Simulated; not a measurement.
Reactions of CH$_{4}$BrNOSi (`N=C(Br)[SiH2]O`).

Computed with an electronic-structure code on PBE0-D4/def2-TZVP structures; ΔE is electronic, products minus reactants. CBS: MP2 limit from def2 TZ/QZ plus the TZ coupled-cluster correction, frozen cores. This one scheme is used for every species. For Br outer-core shells are correlated without core-valence functions, which leaves a few kJ/mol of doubt a bond. Scalar relativity is left out up to krypton. One conformer a species, not always the lowest. Close contacts that the SMILES don't draw, and that count in the energies: Br···B 2.61 Å in `BBC(=N)Br`.

Task: Order these by ΔE at CCSD(T)/CBS, lowest first. (Estimate.)
A. `N=C(Br)[SiH2]O` + `N[SiH2]F` → `O[SiH2]N[SiH2]F` + `N=CBr`
B. `N=C(Br)[SiH2]O` → `N=C[SiH](O)Br`
C. `N=C(Br)[SiH2]O` + `O[Si](F)(Cl)Cl` → `O[SiH2]O[Si](F)(Cl)Cl` + `N=CBr`
D. `N=C(Br)[SiH2]O` + H–F → `O[SiH2]F` + `N=CBr`
E. `N=C(Br)[SiH2]O` + `BB` → `BBC(=N)Br` + `O[SiH3]`
F. `N=C(Br)[SiH2]O` + `[SiH3][SiH2]Cl` → `O[SiH2][SiH]([SiH3])Cl` + `N=CBr`

Result: D (-141.1 kJ/mol), B (-128.3 kJ/mol), C (-120.2 kJ/mol), A (-63.7 kJ/mol), E (-0.1 kJ/mol), F (+13.0 kJ/mol).

Largest T1 diagnostic: 0.013, for `BBC(=N)Br`.

Wall-clock times of runs on species here: PBE0-D4/def2-TZVP vibrational analysis (12 runs), 1.2 s to 2.5 min each. They ran on 2 to 4 threads of various Arm Neoverse and Intel Xeon processors (where recorded). Some shared hosts; development build.
